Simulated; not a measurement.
Reactions of CH$_{9}$BSi$_{3}$, SMILES `[SiH3]C1B[SiH2][SiH2]1`.

Gas-phase electronic energies from the program, PBE0-D4/def2-TZVP geometries. CBS: MP2 limit from def2 TZ/QZ plus the TZ coupled-cluster correction, frozen cores. Functionals use def2-TZVPP. Each species was taken in one conformer, which may not be the lowest.

| reaction | PBE0-D4 (eV) | CCSD(T)/CBS(def2) (eV) |
| --- | --- | --- |
| `[SiH3]C1B[SiH2][SiH2]1` + `F[SiH]1[CH2][AlH]1` → `F[Si]1([SiH3])[CH2][AlH]1` + `B1C[SiH2][SiH2]1` | -0.01 | 0.11 |
| `[SiH3]C1B[SiH2][SiH2]1` + `N[SiH](O)S` → `N[SiH](O)S[SiH3]` + `B1C[SiH2][SiH2]1` | -0.51 | -0.48 |
| `[SiH3]C1B[SiH2][SiH2]1` + CH₃NH₂ → `CN[SiH3]` + `B1C[SiH2][SiH2]1` | -0.25 | -0.27 |
| `[SiH3]C1B[SiH2][SiH2]1` + `O[CH2][AlH][Cl]` → `[SiH3]O[CH2][AlH][Cl]` + `B1C[SiH2][SiH2]1` | -0.77 | -0.82 |
| `[SiH3]C1B[SiH2][SiH2]1` + `C1C[SiH2]1` → `[SiH3][SiH]1CC1` + `B1C[SiH2][SiH2]1` | -0.03 | 0.07 |
| `[SiH3]C1B[SiH2][SiH2]1` + `N1[SiH2]P1` → `[SiH3]N1[SiH2]P1` + `B1C[SiH2][SiH2]1` | -0.54 | -0.58 |

Largest T1 diagnostic: 0.015, for `[SiH3]C1B[SiH2][SiH2]1`.

Wall times of runs on species here (7 to 14 atoms): PBE0-D4/def2-TZVPP single point (14 runs), 1.1 to 6 s each; PBE0-D4/def2-TZVP vibrational analysis (10 runs), 25 s to 3.7 min each. They ran on 2 to 4 threads of various Arm Neoverse and Intel Xeon processors (where recorded). Some hosts were shared, and the program was a development build.
